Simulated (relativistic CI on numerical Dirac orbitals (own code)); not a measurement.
## Slater and spin-orbit integrals, Fm XV

Calculated at this level of theory: Dirac-Coulomb-Breit CI, separate exchange-only KLI orbitals for each configuration, model QED (radiative potential, 1s self-energy scaled to tabulated hydrogen-like ionisation energies), unscaled Slater integrals (own radial code, finite nucleus).

Slater integrals F^k, G^k are unscaled and averaged over j, outside the closed core [Xe] 4f14 5d10; ζ comes from projecting the Hamiltonian with its Breit term on Σ l·s of the shell.

- 5f5 6s2 6p: F^2(5f,5f) = 118940, F^4(5f,5f) = 79997, F^6(5f,5f) = 59685, ζ(5f) = 5965.8, F^2(5f,6p) = 79786, G^2(5f,6p) = 40794, G^4(5f,6p) = 33035, ζ(6p) = 145850 cm⁻¹; <r>(5f) = 0.8624, <r^2>(5f) = 0.8506, <r>(6p) = 1.243, <r^2>(6p) = 1.716 (bohr units).
- 5f6 6s2: F^2(5f,5f) = 118000, F^4(5f,5f) = 79309, F^6(5f,5f) = 59144, ζ(5f) = 5710.1 cm⁻¹; <r>(5f) = 0.8694, <r^2>(5f) = 0.8647 (bohr units).
- 5f7 6s: F^2(5f,5f) = 117430, F^4(5f,5f) = 78899, F^6(5f,5f) = 58823, ζ(5f) = 5594.7, G^3(5f,6s) = 53161 cm⁻¹; <r>(5f) = 0.8738, <r^2>(5f) = 0.8734, <r>(6s) = 1.106, <r^2>(6s) = 1.354 (bohr units).

Averages of the first 5 configurations, taken without configuration mixing, which lowers the lowest level and can move excited configurations by several eV; other configurations of the list can lie among them:

| Configuration | Parity | States | Average energy above the lowest level (eV) |
| --- | --- | --- | --- |
| 5f5 6s2 6p | even | 12012 | 31.4 |
| 5f6 6s2 | even | 3003 | 24.6 |
| 5f7 6s | odd | 6864 | 62.7 |
| 5f5 6s2 7s | odd | 4004 | 113.5 |
| 5f5 6s2 8s | odd | 4004 | 170.9 |

Timing: the calculation behind this needed 1.9 s (wall time) on one thread (processor not recorded).
